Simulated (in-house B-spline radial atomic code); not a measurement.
**Ionising Rn with different functionals**

Computed with an all-electron radial atomic-structure program (B-spline basis): scalar-relativistic (spin-free X2C) Hamiltonian, Fermi nucleus of rms radius 5.6915 fm, spin-polarised at highest spin, spherical fractional occupations for the functionals, the average over the highest-spin determinants for Hartree-Fock. The ionisation energy is the difference of two self-consistent energies, [Xe] 4f14 5d10 6s2 6p6 → [Xe] 4f14 5d10 6s2 6p5, without Breit or QED terms; ε is the level of the shell that loses the electron (its least bound occupied spin orbital). There is no spin-orbit coupling in this Hamiltonian.

Hybrids are left out here: with spherical fractional occupations of an open shell their exact exchange keeps a self-interaction that integer-occupation calculations don't have.

```tsv
method	rung	ΔSCF (eV)	-ε(6p) (eV)
Hartree-Fock	Hartree-Fock	10.92	11.64
LDA VWN5	LDA	11.85	7.92
LDA PW92	LDA	11.85	7.92
LDA exchange-only	LDA	10.57	6.75
PBE	GGA	11.63	7.74
PBEsol	GGA	11.66	7.77
BLYP	GGA	11.47	7.57
RPBE	GGA	11.57	7.70
PW91	GGA	11.69	7.79
BP86	GGA	11.76	7.86
AM05	GGA	11.62	7.72
OLYP	GGA	11.47	7.60
TPSS	meta-GGA	11.70	7.83
SCAN	meta-GGA	11.90	8.08
r2SCAN	meta-GGA	11.91	8.07
revTPSS	meta-GGA	11.72	7.86
```

(1) How do they compare with the NIST value?

## Answers

(1) NIST lists 10.748 eV (measured, ground level to ground level). Errors run from -0.18 to +1.16 eV. The correlated functionals all miss on the same side by more than they spread, so the cause is common to them (spin-orbit coupling, Breit-QED terms, multiplet and fine-structure energies, or a listed next ion that isn't the cheapest removal here) and closeness doesn't rank the functionals. Hartree-Fock also lacks correlation.

Timing: 16 timed runs behind this needed 0.45 to 0.8 s of wall time each (median 0.52 s), on one thread (processor not recorded).
